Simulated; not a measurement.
All-electron atom: the berkelium ion Bk33+ in [Kr] 4d10 4f14 5s2 5p2.

Method: non-relativistic Kohn-Sham, LDA (Slater exchange, Perdew-Wang correlation), spin-unpolarised, spherical densities, point nucleus; relativity is left out, which matters for an element this heavy; computed with a radial shooting solver on a logarithmic mesh with Libxc functionals.

Energy parts (hartree):
part                       energy
total                 -28600.3463
kinetic                28594.3684
electron-nucleus      -65428.7713
Hartree                 8657.4510
exchange-correlation    -423.3945

Orbitals (lengths in bohr, moments of r in powers of bohr; r(max) is where P^2 peaks):
orbital,occ.,eigenvalue (hartree),r(max),<1/r>
1s,2,-4155.719,0.01035,96.40
2s,2,-758.9335,0.05593,22.92
2p,6,-737.0128,0.04324,22.97
3s,2,-221.0448,0.1505,9.082
3p,6,-210.1799,0.1408,9.053
3d,10,-189.8618,0.1094,9.012
4s,2,-82.44751,0.3244,4.204
4p,6,-77.31470,0.3202,4.138
4d,10,-67.72384,0.3060,4.007
4f,14,-54.40558,0.2548,3.810
5s,2,-41.43936,0.6236,2.223
5p,2,-39.14369,0.6323,2.170

The highest occupied level is 5p at -1065.2 eV. The electron density at the nucleus is 6.595e+05 e/bohr^3. Virial ratio -V/T = 2.00021. For comparison, the ionisation energy in NIST's Atomic Spectra Database is 1200 eV (theoretical). In exact Kohn-Sham theory the highest level is minus the ionisation energy, but local and semilocal functionals leave it too shallow, through self-interaction and a potential that decays too fast; potentials with the right tail come closer. Summed over all electrons, <r^2> = 5.984 bohr^2, which gives a Langevin (diamagnetic) susceptibility term of -4.74 x 10^-6 cm^3/mol.

Beside tabulated values, note that spin-unpolarised runs miss the spin-polarisation part of the exchange energy of open shells.

Time and hardware: the run behind this needed 0.11 s on one thread (processor not recorded).
